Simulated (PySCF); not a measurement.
Species: Au(SPMe3)Cl, C3H9AuClPS (singlet state).
SMILES: `C[P+](C)(C)[S-]->[Au][Cl]`

Theory: PBE0-D3(BJ)/def2-SVP geometry optimisation, gas phase, def2 core potentials past Kr in PySCF.

Take the most abundant isotopes and a rigid rotor. 

Give the principal moments of inertia and the rotational constants in MHz.

Ia = 238.21, Ib = 1080.91, Ic = 1175.20 u·Å²; 505379 MHz·u·Å²/I gives A = 2122, B = 467.5, C = 430.0 MHz.

Classify the top.

A near-prolate asymmetric top; Ray's κ = -0.956.

Is it planar, by Δ = Ic − Ia − Ib?

Not planar: Δ = Ic − Ia − Ib = -143.92 u·Å². For a rigid frame Δ = −2 Σ m c², so Σ m c² = 71.96 u·Å² lies off the ab plane: 21.23 from hydrogen and 50.74 from heavier atoms. The atom farthest from that plane is 2.36 Å away.

Give the other two planar moments, Paa and Pbb, and the rms extents of the mass along the axes.

Paa = Σ m a² = (Ib + Ic − Ia)/2 = 1008.95 and Pbb = Σ m b² = (Ia + Ic − Ib)/2 = 166.25 u·Å². With the mass M = 339.95 u, the rms extents √(P/M) along a, b and c are 1.72, 0.70, 0.46 Å.

List the rotational levels J(Ka,Kc) to J = 2 (K).

Above 0(0,0), as E/k:
J = 1: 1(0,1) 0.043, 1(1,1) 0.122, 1(1,0) 0.124
J = 2: 2(0,2) 0.129, 2(1,2) 0.207, 2(1,1) 0.212, 2(2,1) 0.450, 2(2,0) 0.450
The levels of one J sum to (2J + 1)J(J + 1)(A + B + C)/3.

Which lines would a microwave search look for?

The dipole components are |μa| = 10.73 D, |μb| = 2.03 D, |μc| = 0.00 D; the mirror of this Cs structure is the ab plane, so μc vanishes by symmetry (the 0.01 D computed is a residue) and there are no c-type lines. Intensities carry the squares of the components, which stand as 1.00 : 0.04 (a : b). Some of the stronger lines:

| type | branch | J(Ka,Kc) | MHz | lower level (cm⁻¹) |
| --- | --- | --- | --- | --- |
| a | Q | 4(1,3) ← 4(1,4) | 375 | 0.349 |
| a | Q | 5(1,4) ← 5(1,5) | 562 | 0.495 |
| a | R | 1(0,1) ← 0(0,0) | 898 | 0.000 |
| a | R | 2(1,2) ← 1(1,1) | 1758 | 0.085 |
| a | R | 2(0,2) ← 1(0,1) | 1795 | 0.030 |
| a | R | 2(1,1) ← 1(1,0) | 1833 | 0.086 |
| a | R | 3(1,3) ← 2(1,2) | 2636 | 0.144 |
| a | R | 3(0,3) ← 2(0,2) | 2690 | 0.090 |
| a | R | 3(2,1) ← 2(2,0) | 2695 | 0.313 |
| a | R | 3(1,2) ← 2(1,1) | 2749 | 0.147 |
| a | R | 4(1,4) ← 3(1,3) | 3514 | 0.232 |
| a | R | 4(0,4) ← 3(0,3) | 3584 | 0.180 |
| a | R | 4(2,3) ← 3(2,2) | 3590 | 0.403 |
| a | R | 4(3,2) ← 3(3,1) | 3592 | 0.682 |
| a | R | 4(3,1) ← 3(3,0) | 3592 | 0.682 |
| a | R | 4(2,2) ← 3(2,1) | 3596 | 0.403 |
| a | R | 4(1,3) ← 3(1,2) | 3664 | 0.239 |
| a | R | 5(1,5) ← 4(1,4) | 4391 | 0.349 |
| a | R | 5(0,5) ← 4(0,4) | 4475 | 0.299 |
| a | R | 5(2,4) ← 4(2,3) | 4487 | 0.523 |
| a | R | 5(4,2) ← 4(4,1) | 4489 | 1.192 |
| a | R | 5(4,1) ← 4(4,0) | 4489 | 1.192 |
| a | R | 5(3,3) ← 4(3,2) | 4490 | 0.802 |
| a | R | 5(3,2) ← 4(3,1) | 4490 | 0.802 |
| a | R | 5(2,3) ← 4(2,2) | 4499 | 0.523 |
| a | R | 5(1,4) ← 4(1,3) | 4579 | 0.361 |

No PBE0-D3(BJ)/def2-SVP frequencies stand behind this structure, so it isn't proved a minimum. Zero-point vibration and centrifugal distortion are left out. A rigid rotor knows nothing of internal rotation, which can split or shift real lines. Quadrupole hyperfine structure (35Cl) is left out.

Hardware: an Arm Neoverse V2 with one thread, shared host. Cost: 4.3 min, 0.76 GiB resident at most. This is the geometry optimisation.
